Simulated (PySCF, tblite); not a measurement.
Isomers of C6H11OP, one GFN2-xTB conformer each. Single-point energies are computed at PBE0/pcSseg-1 (PySCF, gas phase, no added dispersion term), electronic only.

Question: Rank them by PBE0/pcSseg-1 energy, lowest first (kcal/mol).
A. `[CH2:1]=[P@:2]1([CH3:3])[C:4]([CH3:5])=[C:6]1[O:7][CH3:8]` with C4–C6–O7–C8 179°
B. `[CH2:1]=[CH:2][CH2:3][P@@:4]1(=[O:5])[CH2:6][C@H:7]1[CH3:8]` with C1–C2–C3–P4 116°, C2–C3–P4–O5 64°
C. `[CH3:1][C:2]1=[CH:3][P@:4]1(=[O:5])[CH:6]([CH3:7])[CH3:8]` with C3–P4–C6–C7 -147°
D. `[CH2:1]=[CH:2][CH2:3][P@@:4]([CH3:5])(=[O:6])[CH:7]=[CH2:8]` with C1–C2–C3–P4 115°, C2–C3–P4–C5 -65°, C3–P4–C7–C8 -123°
E. `[CH3:1][CH2:2][C:3]1=[CH:4][CH2:5][P@@H:6](=[O:7])[CH2:8]1` with C1–C2–C3–C4 -112°, C3–C4–C5–P6 20°, C4–C5–P6–O7 -154°, C5–P6–C8–C3 27°, C2–C3–C8–P6 160°
F. `[CH2:1]=[CH:2][C@@H:3]1[CH2:4][CH2:5][CH2:6][P@H:7]1=[O:8]` with C1–C2–C3–C4 139°, C2–C3–C4–C5 -169°, C3–C4–C5–C6 50°, C4–C5–C6–P7 -31°, C5–C6–P7–O8 -122°
G. `[CH3:1][CH2:2][CH2:3][P@@:4]1(=[O:5])[CH:6]=[C:7]1[CH3:8]` with C1–C2–C3–P4 60°, C2–C3–P4–O5 51°
H. `[CH3:1][CH2:2][C@H:3]([CH3:4])[P:5]1(=[O:6])[CH:7]=[CH:8]1` with C1–C2–C3–C4 176°, C2–C3–P5–O6 52°
I. `[CH3:1][C:2]1=[CH:3][CH2:4][P@:5]([CH3:6])(=[O:7])[CH2:8]1` with C2–C3–C4–P5 -18°, C3–C4–P5–C6 -84°, C4–P5–C8–C2 -23°, C1–C2–C8–P5 -163°
J. `[CH3:1][O:2][C:3]1=[C:4]([CH3:5])[CH2:6][PH:7][CH2:8]1` with C1–O2–C3–C4 173°, C3–C4–C6–P7 17°, C4–C6–P7–C8 -21°, C6–P7–C8–C3 21°, O2–C3–C8–P7 168°

Answer: I (0.0), E (10.9), F (20.9), D (28.6), J (33.3), B (42.4), C (43.8), G (44.6), H (52.1), A (101.8).

As drawn, the lowest has a P=O bond, which the highest lacks; the highest has a three-membered ring, which the lowest lacks. Neighbours under 2.5 kcal/mol apart (C=CC[P@@]1(=O)C[C@H]1C and CC1=C[P@]1(=O)C(C)C; CC1=C[P@]1(=O)C(C)C and CCC[P@@]1(=O)C=C1C) can change places with a better method, another conformer or zero-point energy. GFN2-xTB itself gives, in the same order: 0.0, 2.7, 8.6, 37.5, 39.2, 46.9, 55.7, 55.4, 61.1, 117.8. Both levels put the same isomer lowest; measured from each level's own lowest isomer, the values differ by up to 16.0 kcal/mol (C=[P@]1(C)C(C)=C1OC: 117.8 against 101.8).

Which frontier levels, dipoles and rotational constants go with these structures?

```
                SMILES  HOMO (eV, PBE0/pcSseg-1)  LUMO (eV)  dipole (D)      A, B, C (MHz)
   CC1=CC[P@](C)(=O)C1                     -7.23       0.21        4.28   3136, 1235, 1178
   CCC1=CC[P@@H](=O)C1                     -7.35       0.03        4.32  3963, 1010, 877.5
 C=C[C@@H]1CCC[P@H]1=O                     -7.40       0.08        4.23   2389, 1676, 1083
   C=CC[P@@](C)(=O)C=C                     -7.27      -0.60        3.64   3264, 1037, 1012
         COC1=C(C)CPC1                     -5.89       0.75        1.46  2345, 1432, 924.9
C=CC[P@@]1(=O)C[C@H]1C                     -6.89      -0.16        4.00   2221, 1448, 1040
   CC1=C[P@]1(=O)C(C)C                     -7.05      -0.33        4.11   2760, 1164, 1091
    CCC[P@@]1(=O)C=C1C                     -7.06      -0.31        4.13   2397, 1317, 1081
  CC[C@H](C)P1(=O)C=C1                     -7.26      -0.67        3.87   2307, 1464, 1244
   C=[P@]1(C)C(C)=C1OC                     -5.25       0.24        2.04   1739, 1519, 1042
```

What happens when harmonic zero-point energies from GFN2-xTB frequencies are added?

```tsv
SMILES	ZPE (kcal/mol)	electronic (kcal/mol)	with ZPE (kcal/mol)
CC1=CC[P@](C)(=O)C1	97.2	0.0	0.0
CCC1=CC[P@@H](=O)C1	97.6	10.9	11.3
C=C[C@@H]1CCC[P@H]1=O	97.8	20.9	21.6
C=CC[P@@](C)(=O)C=C	95.2	28.6	26.6
COC1=C(C)CPC1	96.7	33.3	32.9
C=CC[P@@]1(=O)C[C@H]1C	96.8	42.4	42.0
CC1=C[P@]1(=O)C(C)C	96.9	43.8	43.5
CCC[P@@]1(=O)C=C1C	97.1	44.6	44.6
CC[C@H](C)P1(=O)C=C1	97.2	52.1	52.1
C=[P@]1(C)C(C)=C1OC	93.8	101.8	98.4
```

The zero-point energies span 4.0 kcal/mol. The order is unchanged.

Wall times with 19 atoms in the input, where recorded: PBE0/pcSseg-1 NMR shielding in PySCF (10 runs), 33 s to 2.1 min each. They ran on one thread of various Arm Neoverse and Intel Xeon processors (where recorded). Some hosts were shared, so the times are rough.
